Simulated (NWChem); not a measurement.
```json
[
 {"": "A", "SMILES": "C[SiH](I)I", "formula": "CH4I2Si", "geometry optimised at": "PBE0/def2-SVP"},
 {"": "B", "SMILES": "CC(=O)B(O)O", "formula": "C2H5BO3", "geometry optimised at": "PBE0/def2-SVP"},
 {"": "C", "SMILES": "[NH3]->[Au][F]", "formula": "AuNH3F", "geometry optimised at": "PBE0/def2-SVP"},
 {"": "D", "SMILES": "[I][In]([F])[I]", "formula": "InI2F", "geometry optimised at": "PBE0/def2-SVP"}
]
```

Task: Rank by lowest singlet excitation energy, lowest first, as NWChem gives it at PBE/def2-SVP, full TDDFT; def2 core potentials past Kr. Flexible species stand in one conformer each, which need not be the lowest.

Result: D (3.20 eV), B (3.77 eV), C (4.31 eV), A (4.77 eV)
